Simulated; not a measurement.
A set of 12 reactions (ligand exchange), with CCSD(T)/CBS values in kJ/mol:

```json
{"reaction": "`BOC=N` + `C=C[SiH2]N` → `BN[SiH2]C=C` + `N=CO`", "ΔE": "-30.6"}
{"reaction": "`[SiH3]C1[SiH2][Te]1` + `[SiH3]C[AsH2]` → `[SiH3]C[AsH][SiH3]` + `C1[SiH2][Te]1`", "ΔE": "-6.7"}
{"reaction": "`N=CB[SiH3]` + `[SiH3]S` → `[SiH3]BS[SiH3]` + `C=N`", "ΔE": "-102.8"}
{"reaction": "`BC(=O)CO` + `O[SiH2]S[SiH3]` → `BO[SiH2]S[SiH3]` + `O=CCO`", "ΔE": "-130.8"}
{"reaction": "`BC(C)B[SiH3]` + `[NH2][Sc]([OH])[O][SiH3]` → `[NH2][Sc]([O][SiH3])[O][SiH3]` + `BC(B)C`", "ΔE": "-128.0"}
{"reaction": "`FC[NH][AlH][SH]` + `[SiH3]S` → `[SiH3][S][AlH][SH]` + `NCF`", "ΔE": "-37.3"}
{"reaction": "`BC([SiH3])B[SiH3]` + H–F → `FB[SiH3]` + `BC[SiH3]`", "ΔE": "-91.6"}
{"reaction": "`F[C@@H]([SiH3])[C@@H](F)Cl` + `[NH2][SbH][OH]` → `[OH][SbH][NH][SiH3]` + `FCC(F)Cl`", "ΔE": "-91.1"}
{"reaction": "`BCB(B)F` + CH₃NH₂ → `BNC` + `BCBF`", "ΔE": "-183.5"}
{"reaction": "`O=CC[SiH2]O` + `[OH][AlH2]` → `O[SiH2][O][AlH2]` + `CC=O`", "ΔE": "-122.2"}
{"reaction": "`[CH3][GeH]([F])[SiH2]F` + H–F → `[CH3][GeH]([F])[F]` + `F[SiH3]`", "ΔE": "-74.8"}
{"reaction": "`N=C(F)[SiH](F)[SiH3]` + H₂S → `F[SiH]([SiH3])S` + `N=CF`", "ΔE": "-69.3"}
```

Isolated molecules relaxed with PBE0-D4/def2-TZVP; ΔE leaves out vibrations. CCSD(T)/CBS adds triple-zeta CCSD(T) − MP2 to the extrapolated MP2 energy (def2 sets, frozen cores). This one scheme is used for every species. DFT in def2-TZVPP. B3LYP here is the variant with VWN-RPA as its local correlation; programs differ in this. Elements past krypton have def2 core potentials. For As, Ge, Sb, Sc, Te outer-core shells are correlated without core-valence functions, which leaves a few kJ/mol of doubt a bond. Scalar relativity is left out up to krypton. Each species was taken in one conformer, which may not be the lowest. Close contacts that the SMILES don't draw, and that count in the energies: O···B 1.73 Å in `BC(=O)CO`.

(1) Give the mean, mean absolute and largest difference (level minus CCSD(T)/CBS, kJ/mol) for: PBE-D4, r2SCAN-D4, PBE0-D4, B3LYP-D4, ωB97M-V, B2PLYP, PBE, MP2/def2-TZVPP, CCSD(T)/def2-TZVPP, MP2/def2-QZVPP, SCS-MP2/def2-QZVPP, HF/CBS(def2), MP2/CBS(def2), CCSD/CBS(def2). (Estimate.)

The largest T1 diagnostic in the set is 0.015, for `[SiH3]BS[SiH3]` (customary mark 0.02).

CCSD(T)/CBS is a level of theory with its own doubt, and the functionals carry their triple-zeta basis error, so these figures describe this set and don't rank the functionals.

Results:

(1) The program gave:
| level | mean | mean absolute | largest |
| --- | --- | --- | --- |
| PBE-D4 | 5.3 | 9.4 | 26.6 |
| r2SCAN-D4 | -0.2 | 4.3 | 7.4 |
| PBE0-D4 | 2.7 | 6.7 | 17.2 |
| B3LYP-D4 | -1.6 | 3.6 | -16.0 |
| ωB97M-V | 0.0 | 3.5 | -8.2 |
| B2PLYP | -4.3 | 5.9 | -24.5 |
| PBE | 3.7 | 9.1 | 24.3 |
| MP2/def2-TZVPP | -2.8 | 3.7 | -8.8 |
| CCSD(T)/def2-TZVPP | -0.7 | 2.2 | -6.1 |
| MP2/def2-QZVPP | -2.6 | 4.0 | -7.3 |
| SCS-MP2/def2-QZVPP | -4.2 | 5.6 | -13.9 |
| HF/CBS(def2) | -14.7 | 21.4 | -58.4 |
| MP2/CBS(def2) | -2.1 | 4.0 | 8.1 |
| CCSD/CBS(def2) | -1.3 | 3.0 | -7.6 |

Wall times of runs on species here (2 to 15 atoms): PBE-D4/def2-TZVPP single point (46 runs), 0.2 to 9.5 s each on 2 to 4 threads, plus one NVIDIA H100 GPU for 2 of the runs; B3LYP-D4/def2-TZVPP single point (46 runs), 0.25 to 11 s each on 2 to 4 threads, plus one NVIDIA H100 GPU for 2 of the runs; B97M-V/def2-TZVPP single point (35 runs), 0.45 to 21 s each on 2 to 4 threads, plus one NVIDIA H100 GPU for 2 of the runs; MP2/def2-QZVPP single point (38 runs), 4.1 to 51 s each on 2 to 4 threads, plus one NVIDIA H100 GPU for 3 of the runs; PBE0-D4/def2-TZVP relaxation (46 runs), 0.6 s to 2.4 min each on 2 to 4 threads, plus one NVIDIA H100 GPU for 3 of the runs; PBE0-D4/def2-TZVP vibrational analysis (35 runs), 1.2 s to 5.3 min each on 2 to 4 threads, plus one NVIDIA H100 GPU for 2 of the runs. They ran on various AMD EPYC, Arm Neoverse and Intel Xeon processors (where recorded). Some hosts and some GPUs were shared, so the times are rough. The program was a development build.
